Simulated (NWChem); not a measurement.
```tsv
	SMILES	formula	geometry optimised at
A	N#CO[SiH](F)F	CHF2NOSi	PBE-D3(BJ)/def2-SVP
B	[SiH3]S	SiH4S	PBE0-D3(BJ)/def2-TZVP
C	C[O][Ge][OH]	CH4GeO2, singlet	PBE0/def2-SVP
D	[AlH]	AlH, singlet	PBE0/def2-SVP
```

**Question.** Rank by lowest singlet excitation energy, lowest first, as NWChem gives it at PBE/6-31G*, TDA. Flexible species stand in one conformer each, which need not be the lowest.

**Answer.** D (2.90 eV), C (4.65 eV), B (5.68 eV), A (6.87 eV)
